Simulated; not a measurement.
The gradient vanishes at this geometry of OsO2.

```xyz
3

Os     0.0685     0.0006    -0.1850
O      1.8528    -0.0192     0.0678
O     -1.9213     0.0185     0.1171
```
Charge 0, spin multiplicity 7.

### Question
Minimum or saddle, according to CAM-B3LYP/def2-TZVP with def2 ECPs, unrestricted?

### Answer
Minimum. Vibrational wavenumbers (cm⁻¹): 99, 465, 793. At this level the state lies 88.0 kcal/mol above the end found at multiplicity 3. At this point <S²> = 12.02. Spin–orbit coupling is left out, which matters for heavy atoms.
